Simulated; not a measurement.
Reactions of BBrClH₂N (`NB(Cl)Br`).

Program: an electronic-structure code. Geometries: PBE0-D4/def2-TZVP. ΔE: electronic, gas phase. CBS: MP2 limit from def2 TZ/QZ plus the TZ coupled-cluster correction, frozen cores. This one scheme is used for every species. Functionals use def2-TZVPP. def2 core potentials past Kr. For Br, Ge, I outer-core shells are correlated without core-valence functions, which leaves a few kJ/mol of doubt a bond. Scalar relativity is left out up to krypton. Each species was taken in one conformer, which may not be the lowest.

| reaction | PBE0-D4 (kJ/mol) | MP2/CBS(def2) (kJ/mol) |
| --- | --- | --- |
| `NB(Cl)Br` + silanol → `NB(Br)O[SiH3]` + HCl | -40 | -40 |
| `NB(Cl)Br` + NH₃ → `NB(N)Br` + HCl | -11 | -7 |
| `NB(Cl)Br` + H₂S → `NB(S)Cl` + HBr | 13 | 19 |
| `NB(Cl)Br` + `C[SiH](Cl)Br` → `ClB(Br)Br` + `C[SiH](N)Cl` | 99 | 93 |
| `NB(Cl)Br` + H₂S → `SB(Cl)Br` + NH₃ | 52 | 48 |
| `NB(Cl)Br` + `FCS` → `FB(Cl)Br` + `NCS` | -5 | -11 |
| `NB(Cl)Br` + HBr → `ClB(Br)Br` + NH₃ | 61 | 51 |
| `NB(Cl)Br` + H₂O → `NB(O)Cl` + HBr | -44 | -34 |
| `NB(Cl)Br` + `[NH2][Ge][SH]` → `NB(S)Cl` + `[NH2][Ge][Br]` | -26 | -21 |
| `NB(Cl)Br` + `CI` → `NBBr` + `ClCI` | 154 | 156 |

Problem. Give the CCSD(T)/CBS values in the same order. (An estimate is asked.)

Solution. The calculation gave: -45, -11, 17, 95, 53, -10, 57, -41, -23, 152 kJ/mol.

Largest T1 diagnostic: 0.014, for `[NH2][Ge][SH]`.

Wall-clock times of runs on species here (2 to 10 atoms): PBE0-D4/def2-TZVPP single point (23 runs), 0.2 to 4.3 s each on 2 to 4 threads; PBE0-D4/def2-TZVP vibrational analysis (23 runs), 0.8 s to 3.4 min each on 2 to 4 threads, plus one NVIDIA H100 GPU for one of the runs. They ran on various AMD EPYC, Arm Neoverse and Intel Xeon processors (where recorded). Some hosts and some GPUs were shared with other jobs. The program was a development build.
